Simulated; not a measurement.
Reactions of ClFH₆Si₃, SMILES `F[SiH]([SiH3])[SiH2]Cl`.

Calculated with an electronic-structure code (gas phase, PBE0-D4/def2-TZVP geometries, no zero-point term in ΔE). CCSD(T)/CBS adds triple-zeta CCSD(T) − MP2 to the extrapolated MP2 energy (def2 sets, frozen cores). This one scheme is used for every species, atoms too. DFT in def2-TZVPP. B3LYP here is the variant with VWN-RPA as its local correlation; programs differ in this. No spin–orbit coupling; open shells (•) take unrestricted orbitals. Spin–orbit coupling would lower the free atoms: a little for Cl, F, Si. Each species was taken in one conformer, which may not be the lowest.

| reaction | r2SCAN-D4 (kJ/mol) | MP2/CBS(def2) (kJ/mol) | ωB97M-V (kJ/mol) | B3LYP-D4 (kJ/mol) | CCSD(T)/CBS(def2) (kJ/mol) |
| --- | --- | --- | --- | --- | --- |
| `F[SiH]([SiH3])[SiH2]Cl` + `F[Si](F)(S)Cl` → `F[Si](F)(Cl)S[SiH2]Cl` + `F[SiH2][SiH3]` | -66 | -79 | -71 | -66 | -68 |
| `F[SiH]([SiH3])[SiH2]Cl` + `CN[SiH2]Cl` → `CN([SiH2]Cl)[SiH2]Cl` + `F[SiH2][SiH3]` | -63 | -81 | -73 | -66 | -72 |
| `F[SiH]([SiH3])[SiH2]Cl` + `CBN` → `CBN[SiH3]` + `F[SiH2][SiH2]Cl` | -28 | -45 | -38 | -32 | -37 |
| `F[SiH]([SiH3])[SiH2]Cl` + NH₃ → `N[SiH2][SiH](F)[SiH3]` + HCl | 55 | 59 | 55 | 54 | 55 |
| `F[SiH]([SiH3])[SiH2]Cl` + CH₄ → `C[SiH2][SiH](F)[SiH3]` + HCl | 101 | 105 | 100 | 102 | 99 |
| `F[SiH]([SiH3])[SiH2]Cl` + `S[SiH](Cl)Cl` → `Cl[SiH2]S[SiH](Cl)Cl` + `F[SiH2][SiH3]` | -66 | -82 | -72 | -67 | -70 |
| `F[SiH]([SiH3])[SiH2]Cl` + CH₄ → `C[SiH](F)[SiH2]Cl` + SiH₄ | 0 | -9 | -9 | -1 | -4 |
| `F[SiH]([SiH3])[SiH2]Cl` → Cl• + F• + 6 H• + 3 Si• | 3414 | 3436 | 3409 | 3392 | 3420 |
| `F[SiH]([SiH3])[SiH2]Cl` + `O[SiH2]S` → `O[SiH2]S[SiH2]Cl` + `F[SiH2][SiH3]` | -71 | -84 | -76 | -69 | -73 |
| `F[SiH]([SiH3])[SiH2]Cl` → `F[SiH2][SiH3]` + `[SiH]Cl` | 211 | 205 | 182 | 187 | 192 |

Largest T1 diagnostic: 0.013, for `[SiH]Cl`.

Wall-clock times of runs on species here (2 to 14 atoms): PBE0-D4/def2-TZVPP single point (21 runs), 0.2 to 8.5 s each on 2 to 4 threads, plus one NVIDIA H100 GPU for 4 of the runs; PBE0-D4/def2-TZVP vibrational analysis (13 runs), 1.5 s to 2.7 min each on 2 to 4 threads. They ran on various AMD EPYC, Arm Neoverse and Intel Xeon processors (where recorded). Some hosts and some GPUs were shared with other jobs. The program was a development build.
